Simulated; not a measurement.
Reactions of `C[O][In]([OH])[OH]`.

Calculated with an electronic-structure code (gas phase, PBE0-D4/def2-TZVP geometries, no zero-point term in ΔE). CCSD(T)/CBS is the MP2 limit (def2-TZVPP, def2-QZVPP) plus CCSD(T) − MP2 in def2-TZVPP, frozen cores. This one scheme is used for every species. DFT in def2-TZVPP. B3LYP here is the variant with VWN-RPA as its local correlation; programs differ in this. Open shells (•) are unrestricted, without spin–orbit coupling. Elements past krypton have def2 core potentials. For Br, Ge, In, Sb outer-core shells are correlated without core-valence functions, which leaves a few kJ/mol of doubt a bond. Scalar relativity is left out up to krypton. One conformer a species, not always the lowest. Close contacts that the SMILES don't draw, and that count in the energies: H···B 1.49 Å in `BrB1BC1`.

```json
{"reaction": "`C[O][In]([OH])[OH]` → `[OH][InH][OH]` + `C=O`", "CCSD(T)/CBS(def2) (kJ/mol)": "118"}
{"reaction": "`C[O][In]([OH])[OH]` + `O=CC(O)F` → `[OH][In]([OH])[F]` + `COC(O)C=O`", "CCSD(T)/CBS(def2) (kJ/mol)": "?"}
{"reaction": "`C[O][In]([OH])[OH]` + H₂ → `[OH][InH][OH]` + CH₃OH", "CCSD(T)/CBS(def2) (kJ/mol)": "-7"}
{"reaction": "`C[O][In]([OH])[OH]` + HBr → `[OH][In]([OH])[Br]` + CH₃OH", "CCSD(T)/CBS(def2) (kJ/mol)": "?"}
{"reaction": "`C[O][In]([OH])[OH]` + H–F → `[OH][In]([OH])[F]` + CH₃OH", "CCSD(T)/CBS(def2) (kJ/mol)": "-29"}
{"reaction": "`C[O][In]([OH])[OH]` + `[CH3][SbH2]` → `[OH][InH][OH]` + `CO[CH2][SbH2]`", "CCSD(T)/CBS(def2) (kJ/mol)": "101"}
{"reaction": "`C[O][In]([OH])[OH]` + `BrB1BC1` → `C[O][In]([OH])[Br]` + `OB1BC1`", "CCSD(T)/CBS(def2) (kJ/mol)": "-152"}
{"reaction": "`C[O][In]([OH])[OH]` + `[SiH3][O][Ge][O][SiH3]` → `C[O][In]([OH])[O][SiH3]` + `[OH][Ge][O][SiH3]`", "CCSD(T)/CBS(def2) (kJ/mol)": "-5"}
{"reaction": "`C[O][In]([OH])[OH]` + HBr → `C[O][In]([OH])[Br]` + H₂O", "CCSD(T)/CBS(def2) (kJ/mol)": "-113"}
{"reaction": "`C[O][In]([OH])[OH]` → `C[O][In][OH]`• + `[OH]`•", "CCSD(T)/CBS(def2) (kJ/mol)": "?"}
```

(1) Fill in the missing values. (Best estimate.)

Largest T1 diagnostic: 0.022, for `C[O][In][OH]`•.

Results:

(1) Computed: `C[O][In]([OH])[OH]` + `O=CC(O)F` → `[OH][In]([OH])[F]` + `COC(O)C=O`: -51.6 kJ/mol; `C[O][In]([OH])[OH]` + HBr → `[OH][In]([OH])[Br]` + CH₃OH: -114.4 kJ/mol; `C[O][In]([OH])[OH]` → `C[O][In][OH]`• + `[OH]`•: +376.5 kJ/mol.

Wall-clock times of runs on species here (2 to 13 atoms): PBE0-D4/def2-TZVPP single point (22 runs), 0.05 to 12 s each on 2 to 4 threads, plus one NVIDIA H100 GPU for one of the runs; CCSD(T)/def2-TZVPP single point (22 runs), 0.1 s to 7.3 min each on 2 to 4 threads, plus one NVIDIA H100 GPU for 5 of the runs; MP2/def2-QZVPP single point (13 runs), 4.1 to 41 s each on 2 to 4 threads, plus one NVIDIA H100 GPU for 4 of the runs; PBE0-D4/def2-TZVP vibrational analysis (16 runs), 0.15 s to 2.3 min each on 2 to 4 threads, plus one NVIDIA H100 GPU for one of the runs. They ran on various AMD EPYC and Arm Neoverse processors (where recorded). Some hosts and some GPUs were shared, and the program was a development build.
